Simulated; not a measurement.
`CO[SiH2]N[SiH2]Cl` + `[CH3][Mg][CH3]` → `C[SiH2]N[SiH2]Cl` + `C[O][Mg][CH3]`  (redistribution)

Program: an electronic-structure code. Geometries: PBE0-D4/def2-TZVP. ΔE: electronic, gas phase. CBS: MP2 limit from def2 TZ/QZ plus the TZ coupled-cluster correction, frozen cores. DFT in def2-TZVPP. For Mg outer-core shells are correlated without core-valence functions, which leaves a few kJ/mol of doubt a bond. One conformer a species, not always the lowest.

```csv
level,ΔE (kJ/mol)
PBE0,-34.9
MP2/def2-TZVPP,-31.0
```

Question: What does CCSD(T)/CBS give? (Estimate.)

Answer: The calculation gave: -31.5 kJ/mol. The listed levels differ from it by -3.4, 0.5 kJ/mol.

Largest T1 diagnostic among the species: 0.011.

The D4 term adds +3.6 kJ/mol with B3LYP and +2.2 kJ/mol with PBE0; it sums over pairs of atoms, weighted by their polarisabilities, and B3LYP, whose exchange is more repulsive, gets the larger term.

B3LYP here is the variant with VWN-RPA as its local correlation; programs differ in this.

CCSD(T)/CBS has its own doubt, a few kJ/mol and more with outer-core shells, so smaller differences from it don't rank the levels.

Wall times of runs on species here: PBE0-D4/def2-TZVP vibrational analysis (3 runs), 28 s to 4.1 min each. They ran on 2 to 4 threads of Arm Neoverse V1 or Intel Xeon Platinum 8488C (where recorded). Some shared hosts; development build.
